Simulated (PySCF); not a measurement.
Isomers of C3H5ClOSi, one GFN2-xTB conformer each. Single-point energies are computed at PBE0/pcSseg-1 (PySCF, gas phase, no added dispersion term), electronic only.

```tsv
SMILES	GFN2-xTB relative energy (kJ/mol)
O=C(Cl)/C=C/[SiH3]	151.3
Cl[C@@H]1C=CO[SiH2]1	0.0
O=C([SiH3])/C=C\Cl	204.7
```

Conformers: `[O:1]=[C:2]([Cl:3])/[CH:4]=[CH:5]/[SiH3:6]` with O1–C2–C4–C5 0°; `[O:1]=[C:2]([SiH3:3])/[CH:4]=[CH:5]\[Cl:6]` with O1–C2–C4–C5 179°.

Question: What does PBE0/pcSseg-1 give for the same structures?

Answer: 
```json
{"SMILES": "Cl[C@@H]1C=CO[SiH2]1", "PBE0/pcSseg-1 E (Eh)": "-941.70094", "PBE0/pcSseg-1 (kJ/mol)": "0.0", "GFN2-xTB (kJ/mol)": "0.0", "point group": "C1"}
{"SMILES": "O=C(Cl)/C=C/[SiH3]", "PBE0/pcSseg-1 E (Eh)": "-941.67398", "PBE0/pcSseg-1 (kJ/mol)": "70.8", "GFN2-xTB (kJ/mol)": "151.3", "point group": "Cs"}
{"SMILES": "O=C([SiH3])/C=C\\Cl", "PBE0/pcSseg-1 E (Eh)": "-941.64492", "PBE0/pcSseg-1 (kJ/mol)": "147.1", "GFN2-xTB (kJ/mol)": "204.7", "point group": "Cs"}
```

Both levels put the same isomer lowest; measured from each level's own lowest isomer, the values differ by up to 80.5 kJ/mol (O=C(Cl)/C=C/[SiH3]: 151.3 against 70.8). As drawn, the lowest has an Si–O bond, which the highest lacks; the highest has a C=O bond, which the lowest lacks.

Question: Which frontier levels, dipoles and rotational constants go with these structures?

Answer: 
```json
{"SMILES": "Cl[C@@H]1C=CO[SiH2]1", "HOMO (eV, PBE0/pcSseg-1)": "-7.04", "LUMO (eV)": "-0.36", "dipole (D)": "1.72", "A, B, C (MHz)": "4259, 1888, 1464"}
{"SMILES": "O=C(Cl)/C=C/[SiH3]", "HOMO (eV, PBE0/pcSseg-1)": "-8.61", "LUMO (eV)": "-2.57", "dipole (D)": "3.43", "A, B, C (MHz)": "6538, 874.1, 777.9"}
{"SMILES": "O=C([SiH3])/C=C\\Cl", "HOMO (eV, PBE0/pcSseg-1)": "-7.14", "LUMO (eV)": "-2.26", "dipole (D)": "2.74", "A, B, C (MHz)": "3506, 1735, 1177"}
```

Cost: 3 timed runs behind this (PBE0/pcSseg-1 NMR shielding; inputs of 11 atoms) needed 16 to 45 s of wall time each, on one thread of Arm Neoverse V1 or Intel Xeon at 2.5 GHz (where recorded). Some hosts were shared, so the times are rough.
